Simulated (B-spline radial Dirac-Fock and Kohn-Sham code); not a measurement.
## Kohn-Sham estimates against Dirac-Fock for the levels of Rn²⁹⁺

System: Rn²⁹⁺, configuration 1s2 2s2 2p6 3s2 3p6 3d10 4s2 4p6 4d10 4f11.

The density-functional columns are spherical, spin-unpolarised Dirac-Kohn-Sham results without Breit or QED terms: −ε is minus the orbital energy of the initial state and ΔSCF the difference of two total energies. The reference in the last column comes from multi-electron Dirac-Fock with separately optimised hole states, Breit and Lamb-shift corrections added in first order. All numbers are from a radial atomic solver, in eV; a selection of levels is shown. For the 1s level of heavy atoms much of the gap between ΔSCF and the reference is the Breit and QED part, -581.6 eV here; for other levels the error of the functional can be larger.

```
     level   LDA −ε  LDA ΔSCF  Dirac-Fock
    K (1s)  99189.1   99898.0     99324.1
   L1 (2s)  18779.3   18927.2     18974.1
L2 (2p1/2)  18119.7   18307.4     18251.7
L3 (2p3/2)  15370.1   15524.7     15530.9
   M1 (3s)   5264.1    5319.0      5382.0
M2 (3p1/2)   4962.2    5020.6      5058.4
M3 (3p3/2)   4337.9    4390.7      4434.3
M4 (3d3/2)   3843.2    3904.3      3916.6
M5 (3d5/2)   3712.1    3771.2      3787.8
   N1 (4s)   1881.4    1911.4      1947.2
N2 (4p1/2)   1747.3    1777.4      1803.4
N3 (4p3/2)   1581.6    1609.8      1637.1
N4 (4d3/2)   1363.0    1391.4      1403.9
N5 (4d5/2)   1331.0    1358.9      1372.1
 N6,7 (4f)   1042.7    1071.5      1070.2
```

Values without a named source are computed, but for edge energies of neutral atoms, which are taken from tables.
